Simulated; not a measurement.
Results of a calculation; reference values are marked as such.
Ionisation ladder of tungsten, from W LXVII to W LXXIV. Each ion is in the ground configuration listed by NIST, and IE = E(next ion) - E(this ion), with E = 0 for the bare nucleus. Level of theory: scalar-relativistic Kohn-Sham, LDA (Slater exchange, VWN5 correlation), spin-polarised, spherical densities, finite nucleus; open shells are filled with parallel spins first (spin-orbit coupling, left out, can overturn this in heavy ions); Fermi nuclear charge, rms radius 5.3658 fm (a radial shooting solver on a logarithmic mesh with Libxc functionals).

species   configuration  E (hartree)  IE, Delta-SCF (eV)  -e(HOMO) (eV)     HOMO  <r> HOMO (bohr)  IE, NIST (eV)       kind  error (eV)
W LXVII    [He] 2s2 2p4   -9857.9374             16669.1        16515.6  2p down           0.0673          16252  semi-emp.      +417.1
W LXVIII   [He] 2s2 2p3   -9245.3591             17106.3        16941.7    2p up           0.0668          16588  semi-emp.      +518.3
W LXIX     [He] 2s2 2p2   -8616.7145             17445.3        17281.8    2p up           0.0664          18476  semi-emp.     -1030.7
W LXX      [He] 2s2 2p1   -7975.6116             17777.8        17618.2    2p up           0.0660          18872  semi-emp.     -1094.2
W LXXI         [He] 2s2   -7322.2885             19380.4        19255.9       2s           0.0744          19362  semi-emp.       +18.4
W LXXII        [He] 2s1   -6610.0732             19712.8        19586.8    2s up           0.0741        19686.7     theory       +26.1
W LXXIII           [He]   -5885.6412               79371          78867       1s           0.0183        79181.9     theory      +188.7
W LXXIV             1s1   -2968.8228               80786          80279    1s up           0.0182        80755.9     theory       +29.9

Reference values: NIST Atomic Spectra Database (exp. = measured, semi-emp. = semi-empirical, theory = theoretical value adopted there). The ionisation energy per charge of the ion left behind rises most, in proportion, at W LXXIII ([He]), from 273.79 to 1087.3 eV. Against the entries that are not theoretical the mean signed error is -1.1 % and the largest -5.8 %. Open shells are spherical and high-spin; term and fine-structure splittings are not resolved. Spin-orbit splitting is averaged out at the scalar-relativistic level.

Time and hardware: 8 timed runs behind this needed 0.03 to 0.07 s of wall time each (median 0.06 s), on one thread (processor not recorded).
